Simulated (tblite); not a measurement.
Compound: C6H11OP.
Structure used (GFN2-xTB), in Å, numbered top down from 1:
```
atom  x, y, z in Å
C1    -2.3715    0.9644    0.0737
C2    -1.1526    0.1030    0.0773
C3    -0.8515   -0.8114   -0.8373
C4     0.4151   -1.5846   -0.6542
P5     1.3544   -0.5546    0.5548
C6     2.2072    0.7275   -0.4363
O7     2.2253   -1.2450    1.5135
C8    -0.1708    0.2546    1.2042
H9    -2.0916    2.0165    0.0187
H10   -2.9352    0.8222    0.9951
H11   -3.0128    0.7272   -0.7710
H12   -1.4828   -1.0230   -1.6867
H13    0.9546   -1.7466   -1.5891
H14    0.2304   -2.5625   -0.1986
H15    1.5321    1.2109   -1.1356
H16    2.6253    1.4598    0.2521
H17    3.0244    0.2490   -0.9725
H18   -0.4950   -0.2941    2.0936
H19   -0.0148    1.2961    1.4908
```

Computed values, GFN2-xTB/tblite, gas phase, harmonic and unscaled. This tight-binding method is rough: wavenumbers can miss measured ones by several per cent, in bad cases by 10 to 20. One conformer, not necessarily the lowest.

Harmonic wavenumbers (cm⁻¹): 61.7, 132.1, 168.5, 185.2, 224.2, 251.7, 268.4, 319.7, 360.8, 406.4, 434.5, 574.9, 669.2, 729.4, 752.7, 780.5, 783.5, 847.2, 847.8, 861.7, 893.1, 983.5, 1001.8, 1051.5, 1060.9, 1089.2, 1140.0, 1189.8, 1227.1, 1275.5, 1298.1, 1308.4, 1402.9, 1419.4, 1423.4, 1428.5, 1437.1, 1475.7, 1481.5, 1721.2, 2925.2, 2932.1, 2964.2, 2967.3, 2997.9, 3007.4, 3010.8, 3015.2, 3039.5, 3047.4, 3086.4.

A = 3136, B = 1235, C = 1178 MHz; mass 130.055 u (most abundant isotopes); point group C1, symmetry number 1.

Question: What is the zero-point energy?

Answer: Half the sum of the wavenumbers: 33981 cm⁻¹ = 406.50 kJ/mol.

Question: Entropy at 298.15 K, 1 bar (ideal gas, RRHO, classical rotation)?

Answer: Translation 169.57, rotation 119.85, vibration 103.35: S = 392.8 J/(mol K).

Question: And Cp and H(298.15 K) − H(0)?

Answer: Cp = 156.76 J/(mol K), of which vibrations give 123.50 (their classical limit is 51 R = 424.0); H(298.15 K) − H(0) = 27.47 kJ/mol without the zero-point energy, 17.55 from vibrations.

Question: Which modes carry the vibrational entropy at 298.15 K?

Answer: 61.7 cm⁻¹: 18.42; 132.1 cm⁻¹: 12.20; 168.5 cm⁻¹: 10.26; 185.2 cm⁻¹: 9.52; 224.2 cm⁻¹: 8.05; 251.7 cm⁻¹: 7.19 J/(mol K); the other 45 give 37.71 together.

Question: Blend soft modes into free rotors: weight 1/[1 + (100 cm⁻¹/ν̃)⁴] for the oscillator and the rest for a rotor with moment μB/(μ + B), μ = h/(8π²ν), B = 10⁻⁴⁴ kg m². What vibrational entropy results?

Answer: 99.15 J/(mol K) in place of 103.35, which changes −T·S at 298.15 K by +1.25 kJ/mol.

Question: What must be added to the electronic energy to get the Gibbs energy at 298.15 K and 1 bar?

Answer: ZPE + [H(298.15 K) − H(0)] − T·S = 406.50 + 27.47 − 117.10 = 316.87 kJ/mol.

Hindered rotation and anharmonicity are outside this model. Other conformers, if any are populated, would add a mixing term that is left out. The structure is chiral; the term R ln 2 for an equal mix with its mirror image is left out.

The GFN2-xTB harmonic vibrations run behind this (19 atoms in its input) needed 1.1 s of wall time on one thread of Arm Neoverse N1. The host was shared with other jobs.
